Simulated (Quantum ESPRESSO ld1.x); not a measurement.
U3+, 89 electrons, occupied as [Rn] 5f1 6d2 (not the ground configuration). Method: Dirac Kohn-Sham, LDA (Slater exchange, Perdew-Zunger correlation), spin-unpolarised, spherical densities, point nucleus; open shells are shared between the two j in proportion to 2j + 1; computed with ld1.x of Quantum ESPRESSO 7.5.

Spin-orbit splittings of the eigenvalues, e(l+1/2) - e(l-1/2), with zeta = 2 splitting/(2l+1) and mean radii in bohr:

shell  occ.  splitting (eV)  zeta (eV)  <r> j=l-1/2  <r> j=l+1/2
2p        6            3826       2550      0.04577      0.05601
3p        6           881.4      587.6       0.1383       0.1567
3d       10           178.8      71.53       0.1351       0.1405
4p        6           230.1      153.4       0.3184       0.3551
4d       10           42.30      16.92       0.3518       0.3628
4f       14           11.03      3.150       0.3520       0.3574
5p        6           55.02      36.68       0.6932       0.7718
5d       10           8.240      3.296       0.8617       0.8890
5f        1           1.026     0.2931        1.291        1.317
6p        6           10.20      6.799        1.581        1.782
6d        2          0.9959     0.3984        2.356        2.433

Time and hardware: the run behind this took 1.7 s of wall time on one thread (processor not recorded).
